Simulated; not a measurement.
All-electron atom: Ce2+ in [Xe] 4f2.

Calculated with a radial shooting solver on a logarithmic mesh with Libxc functionals: scalar-relativistic Kohn-Sham, SCAN, spin-polarised, spherical densities, finite nucleus; open shells are filled with parallel spins first (spin-orbit coupling, left out, can overturn this in heavy ions); meta-GGA in the generalised Kohn-Sham scheme; Fermi nuclear charge, rms radius 4.8771 fm.

Energy parts (eV):
total: -241121.58
kinetic: 255555.89
electron-nucleus: -583660.80
Hartree: 92708.42
exchange-correlation: -5725.09

Orbitals (lengths in bohr, moments of r in powers of bohr; <r^-3> diverges for s and p1/2; r(max) is where P^2 peaks):
[
 {"orbital": "1s down", "occ.": "1", "eigenvalue (eV)": "-40338.70", "<1/r>": "63.34", "r(max)": "0.01574", "<r^4>": "1.778e-06", "<r^-3>": "-"},
 {"orbital": "1s up", "occ.": "1", "eigenvalue (eV)": "-40338.70", "<1/r>": "63.34", "r(max)": "0.01574", "<r^4>": "1.778e-06", "<r^-3>": "-"},
 {"orbital": "2s up", "occ.": "1", "eigenvalue (eV)": "-6483.536", "<1/r>": "14.62", "r(max)": "0.08896", "<r^4>": "0.0002929", "<r^-3>": "-"},
 {"orbital": "2s down", "occ.": "1", "eigenvalue (eV)": "-6483.530", "<1/r>": "14.62", "r(max)": "0.08896", "<r^4>": "0.0002929", "<r^-3>": "-"},
 {"orbital": "2p up", "occ.": "3", "eigenvalue (eV)": "-5803.401", "<1/r>": "13.83", "r(max)": "0.07169", "<r^4>": "0.0002148", "<r^-3>": "7975"},
 {"orbital": "2p down", "occ.": "3", "eigenvalue (eV)": "-5803.399", "<1/r>": "13.83", "r(max)": "0.07169", "<r^4>": "0.0002148", "<r^-3>": "7975"},
 {"orbital": "3s up", "occ.": "1", "eigenvalue (eV)": "-1408.215", "<1/r>": "5.316", "r(max)": "0.2541", "<r^4>": "0.01183", "<r^-3>": "-"},
 {"orbital": "3s down", "occ.": "1", "eigenvalue (eV)": "-1407.678", "<1/r>": "5.318", "r(max)": "0.2541", "<r^4>": "0.01182", "<r^-3>": "-"},
 {"orbital": "3p up", "occ.": "3", "eigenvalue (eV)": "-1190.193", "<1/r>": "5.025", "r(max)": "0.2489", "<r^4>": "0.01241", "<r^-3>": "1601"},
 {"orbital": "3p down", "occ.": "3", "eigenvalue (eV)": "-1189.640", "<1/r>": "5.027", "r(max)": "0.2489", "<r^4>": "0.01239", "<r^-3>": "1602"},
 {"orbital": "3d up", "occ.": "5", "eigenvalue (eV)": "-881.2231", "<1/r>": "4.759", "r(max)": "0.2055", "<r^4>": "0.01037", "<r^-3>": "218.6"},
 {"orbital": "3d down", "occ.": "5", "eigenvalue (eV)": "-880.7699", "<1/r>": "4.761", "r(max)": "0.2054", "<r^4>": "0.01034", "<r^-3>": "218.7"},
 {"orbital": "4s up", "occ.": "1", "eigenvalue (eV)": "-293.0156", "<1/r>": "2.200", "r(max)": "0.5939", "<r^4>": "0.3082", "<r^-3>": "-"},
 {"orbital": "4s down", "occ.": "1", "eigenvalue (eV)": "-291.4328", "<1/r>": "2.201", "r(max)": "0.5936", "<r^4>": "0.3079", "<r^-3>": "-"},
 {"orbital": "4p up", "occ.": "3", "eigenvalue (eV)": "-221.6612", "<1/r>": "2.029", "r(max)": "0.6201", "<r^4>": "0.4069", "<r^-3>": "338.7"},
 {"orbital": "4p down", "occ.": "3", "eigenvalue (eV)": "-220.0134", "<1/r>": "2.030", "r(max)": "0.6198", "<r^4>": "0.4066", "<r^-3>": "338.9"},
 {"orbital": "4d up", "occ.": "5", "eigenvalue (eV)": "-118.9244", "<1/r>": "1.764", "r(max)": "0.6542", "<r^4>": "0.7010", "<r^-3>": "37.98"},
 {"orbital": "4d down", "occ.": "5", "eigenvalue (eV)": "-117.1449", "<1/r>": "1.765", "r(max)": "0.6538", "<r^4>": "0.7035", "<r^-3>": "38.03"},
 {"orbital": "5s up", "occ.": "1", "eigenvalue (eV)": "-51.4571", "<1/r>": "0.8541", "r(max)": "1.386", "<r^4>": "10.48", "<r^-3>": "-"},
 {"orbital": "5s down", "occ.": "1", "eigenvalue (eV)": "-50.4710", "<1/r>": "0.8441", "r(max)": "1.398", "<r^4>": "10.97", "<r^-3>": "-"},
 {"orbital": "5p up", "occ.": "3", "eigenvalue (eV)": "-34.0849", "<1/r>": "0.7297", "r(max)": "1.572", "<r^4>": "19.53", "<r^-3>": "47.20"},
 {"orbital": "5p down", "occ.": "3", "eigenvalue (eV)": "-33.2907", "<1/r>": "0.7214", "r(max)": "1.577", "<r^4>": "20.26", "<r^-3>": "45.73"},
 {"orbital": "4f up", "occ.": "2", "eigenvalue (eV)": "-12.9579", "<1/r>": "1.137", "r(max)": "0.7252", "<r^4>": "11.64", "<r^-3>": "3.759"}
]

The highest occupied level is 4f up at -12.958 eV. The spin density at the nucleus is 1.418 e/bohr^3 (1s 0.013, 2s -0.139, 3s -2.979, 4s -0.269, 5s 4.791). Summed over all electrons, <r^2> = 43.20 bohr^2, which gives a Langevin (diamagnetic) susceptibility term of -34.2 x 10^-6 cm^3/mol. For comparison, the ionisation energy in NIST's Atomic Spectra Database is 20.197 eV (semi-empirical). In exact Kohn-Sham theory the highest level is minus the ionisation energy, but local and semilocal functionals leave it too shallow, through self-interaction and a potential that decays too fast; potentials with the right tail come closer. Spin moment in Bohr magnetons: 2. The density falls to 0.001 e/bohr^3 at r = 3.66 bohr. The electron density at the nucleus is 3.975e+05 e/bohr^3 (large components only).

Run on one thread of a shared host, so times are rough (Arm Neoverse V2): 0.26 s of CPU time, 0.26 s wall, 17 iterations on 2254 mesh points.

Empty levels of this run are not shown, since the potential may be unsettled where no density lies.
